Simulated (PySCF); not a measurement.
## Circular dichroism: SMILES [C@@H]1(F)C=C[C@@H]2C[C@]12Cl, C6H6ClF

Molfile (atoms numbered from 1):
```
C6H6ClF
     RDKit          3D

 14 15  0  0  0  0  0  0  0  0999 V2000
    0.6678   -1.4235    1.6429 F   0  0  0  0  0  0  0  0  0  0  0  0
    0.7695   -1.0298    0.3227 C   0  0  2  0  0  0  0  0  0  0  0  0
    1.5115    0.2793    0.2030 C   0  0  0  0  0  0  0  0  0  0  0  0
    0.7806    1.2155   -0.3867 C   0  0  0  0  0  0  0  0  0  0  0  0
   -0.5735    0.7190   -0.7275 C   0  0  2  0  0  0  0  0  0  0  0  0
   -1.4153    0.2995    0.4553 C   0  0  0  0  0  0  0  0  0  0  0  0
   -0.5961   -0.7187   -0.2709 C   0  0  2  0  0  0  0  0  0  0  0  0
   -1.3759   -1.9852   -1.1905 Cl  0  0  0  0  0  0  0  0  0  0  0  0
    1.2751   -1.8543   -0.1962 H   0  0  0  0  0  0  0  0  0  0  0  0
    2.5083    0.3782    0.5919 H   0  0  0  0  0  0  0  0  0  0  0  0
    1.0920    2.2222   -0.6016 H   0  0  0  0  0  0  0  0  0  0  0  0
   -1.0611    1.0521   -1.6297 H   0  0  0  0  0  0  0  0  0  0  0  0
   -1.0988    0.5810    1.4487 H   0  0  0  0  0  0  0  0  0  0  0  0
   -2.4847    0.2642    0.3165 H   0  0  0  0  0  0  0  0  0  0  0  0
  1  2  1  0
  2  3  1  0
  3  4  2  0
  4  5  1  0
  5  6  1  0
  6  7  1  0
  7  8  1  6
  7  2  1  0
  7  5  1  0
  2  9  1  6
  3 10  1  0
  4 11  1  0
  5 12  1  6
  6 13  1  0
  6 14  1  0
M  END
```

Method: TDDFT wB97X-D/aug-cc-pVDZ circular dichroism and optical rotation, one conformer, gas phase in PySCF 2.14.0. Geometry: GFN2-xTB.

Singlets 5 and 6 lie within 0.01 eV of each other, so their separate moments and overlaps can depend on how they mix.

(1) Assign R or S to each stereocentre.

(2) Which excitations and rotatory strengths does the calculation give?

Results:

(1) C2 R, C5 S, C7 R.

(2) Rotatory strengths R in 10⁻⁴⁰ esu² cm², velocity form and length form (origin at the centre of mass); f in length form.
```csv
state,E (eV),λ (nm),f,R (velocity),R (length),main
1,5.92,209,0.064,-40.8,-42.0,"HOMO→LUMO+1 0.77, HOMO→LUMO+2 0.14"
2,6.64,187,0.015,+18.5,+18.4,"HOMO→LUMO 0.57, HOMO→LUMO+7 0.12"
3,6.80,182,0.041,+18.3,+19.9,"HOMO−1→LUMO+1 0.57, HOMO→LUMO 0.11"
4,6.98,178,0.015,+6.0,+5.8,"HOMO→LUMO+7 0.17, HOMO−1→LUMO+1 0.15"
5,7.30,170,0.019,-10.1,-9.8,"HOMO→LUMO+2 0.24, HOMO−2→LUMO+1 0.14"
6,7.30,170,0.005,+13.0,+13.4,"HOMO→LUMO+2 0.37, HOMO−1→LUMO+7 0.12"
7,7.41,167,0.010,+1.7,+1.7,"HOMO→LUMO+4 0.38, HOMO−2→LUMO+1 0.15"
8,7.46,166,0.012,+12.1,+12.1,"HOMO→LUMO+3 0.42, HOMO−2→LUMO+1 0.12"
```

Among the states computed, the strongest CD band (largest |R|) is state 1. The largest dissymmetry factor in size, g = 4R/(D+G), with D and G the electric and magnetic dipole strengths, is +0.026 for state 6 (velocity form, f = 0.005), among bands with |R| over 0.5. The mirror image has the same energies and oscillator strengths and all R with the opposite sign.

Run time: the PySCF run behind this (14 atoms in its input) took 1.8 min (wall time) on one thread of Arm Neoverse V2, with a peak memory of 1 GiB. The host was shared with other jobs, which can slow a run.
